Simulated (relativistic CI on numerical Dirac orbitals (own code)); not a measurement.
# Inner-shell lines of Lv¹⁰⁴⁺

Method of calculation: Dirac-Coulomb-Breit CI, KLI orbitals optimised for each configuration, model QED (radiative potential, 1s self-energy scaled to tabulated hydrogen-like ionisation energies up to Z = 110 and extrapolated), valence Slater integrals scaled by 0.85 (own radial code, finite nucleus).

Configurations in the expansion (outside the closed core 1s2 2s2): 2p6 3s2, 2p5 3s2 3d, 2p5 3s2 4s, 2p5 3s2 4d, 2p5 3s 3p 3d, 2p6 3s 3p, 2p5 3s 3p 4s. Levels of other configurations are missing.

The table holds the strongest lines. The upper levels have an inner-shell vacancy. Auger decay, open to those above the ionisation limit, is not computed, and radiative decays to configurations outside the model are missing too. Absolute energies can be off by a few tenths of a per cent, and at this charge the scaling can make term splittings too narrow, so close lines can change order. LS names give the leading component, which can be well under half, for lower levels too. Brackets number the levels in order of energy.

```tsv
λ (Å)	Upper	Lower	A (s⁻¹)	gA (s⁻¹)
0.512893	2p5 3s 3p 3d 3P_1 [38]	2p6 3s 3p 3P°_0 [2]	1.46e+16	4.37e+16
0.512876	2p5 3s 3p 3d 3D_2 [41]	2p6 3s 3p 3P°_1 [3]	1.75e+16	8.74e+16
0.51281	2p5 3s 3p 3d 3D_3 [80]	2p6 3s 3p 3P°_2 [4]	6.85e+15	4.80e+16
0.512759	2p5 3s 3p 3d 3D_1 [43]	2p6 3s 3p 3P°_1 [3]	1.58e+16	4.75e+16
0.512604	2p5 3s2 3d 1P°_1 [27]	2p6 3s2 1S_0 [1]	1.75e+16	5.24e+16
0.512599	2p5 3s 3p 3d 3D_3 [82]	2p6 3s 3p 3P°_2 [4]	6.90e+15	4.83e+16
0.512402	2p5 3s 3p 3d 1D_2 [93]	2p6 3s 3p 1P°_1 [5]	1.20e+16	5.99e+16
0.512257	2p5 3s 3p 3d 1P_1 [94]	2p6 3s 3p 1P°_1 [5]	1.71e+16	5.12e+16
0.512135	2p5 3s 3p 3d 3P_2 [87]	2p6 3s 3p 3P°_2 [4]	1.31e+16	6.56e+16
0.512066	2p5 3s 3p 3d 3P_1 [89]	2p6 3s 3p 3P°_2 [4]	1.05e+16	3.15e+16
0.391178	2p5 3s2 4d 1P°_1 [115]	2p6 3s2 1S_0 [1]	6.03e+15	1.81e+16
0.335917	2p5 3s 3p 3d 3D_2 [135]	2p6 3s 3p 3P°_1 [3]	9.46e+15	4.73e+16
0.335876	2p5 3s 3p 3d 3D_1 [134]	2p6 3s 3p 3P°_0 [2]	8.44e+15	2.53e+16
0.335664	2p5 3s 3p 3d 3P_1 [137]	2p6 3s 3p 3P°_1 [3]	9.16e+15	2.75e+16
0.335511	2p5 3s2 3d 3D°_1 [131]	2p6 3s2 1S_0 [1]	1.26e+16	3.78e+16
0.335435	2p5 3s 3p 3d 3P_2 [155]	2p6 3s 3p 3P°_2 [4]	1.23e+16	6.15e+16
0.335399	2p5 3s 3p 3d 5P_1 [156]	2p6 3s 3p 3P°_2 [4]	1.23e+16	3.70e+16
0.335351	2p5 3s 3p 3d 3D_1 [161]	2p6 3s 3p 1P°_1 [5]	1.08e+16	3.23e+16
0.335349	2p5 3s 3p 3d 3F_2 [162]	2p6 3s 3p 1P°_1 [5]	1.23e+16	6.17e+16
0.335281	2p5 3s 3p 3d 3D_3 [157]	2p6 3s 3p 3P°_2 [4]	1.18e+16	8.28e+16
```

Time and hardware: the calculation behind this took 0.99 s of wall time on one thread (processor not recorded).
